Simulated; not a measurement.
Reactions of C$_{3}$H$_{7}$FGe (`C[C]([GeH3])=CF`).

Isolated molecules relaxed with PBE0-D4/def2-TZVP; ΔE leaves out vibrations. CBS: MP2 limit from def2 TZ/QZ plus the TZ coupled-cluster correction, frozen cores. This one scheme is used for every species, atoms too. Double bonds are as drawn, so ΔE can hold a change between cis and trans. Functionals use def2-TZVPP. Open shells (•) are unrestricted, without spin–orbit coupling. Spin–orbit coupling would lower the free atoms: a little for C, F; clearly for Ge. Bonds to Ge are less sure, by a few kJ/mol each and by 10 to 20 or more in all where they break to atoms, as the def2 sets lack core-valence functions. Scalar relativity is left out up to krypton. Each species was taken in one conformer, which may not be the lowest.

```tsv
reaction	CCSD(T)/CBS(def2) (kcal/mol)
`C/[C]([GeH3])=C\F` + `CNBF` → `C[N]([GeH3])BF` + `C/C=C\F`	-2.2
`C/[C]([GeH3])=C\F` + `BC` → `B[CH2][GeH3]` + `C/C=C\F`	-3.3
`C/[C]([GeH3])=C\F` + `OBF` → `FB[O][GeH3]` + `C/C=C\F`	-7.3
`C/[C]([GeH3])=C\F` + H₂ → `C/C=C\F` + GeH₄	-6.2
`C/[C]([GeH3])=C\F` → 3 C• + F• + Ge• + 7 H•	?
```

(1) Fill in the missing values. (Estimate.)

Largest T1 diagnostic: 0.013, for `OBF`.

## Answers

(1) Computed: `C/[C]([GeH3])=C\F` → 3 C• + F• + Ge• + 7 H•: +1051.6 kcal/mol.

Wall-clock times of runs on species here (2 to 12 atoms): PBE0-D4/def2-TZVPP single point (10 runs), 0.05 to 4 s each; PBE0-D4/def2-TZVP vibrational analysis (8 runs), 0.15 s to 2.8 min each. They ran on 2 to 4 threads of various AMD EPYC, Arm Neoverse and Intel Xeon processors (where recorded). Some hosts were shared, and the program was a development build.
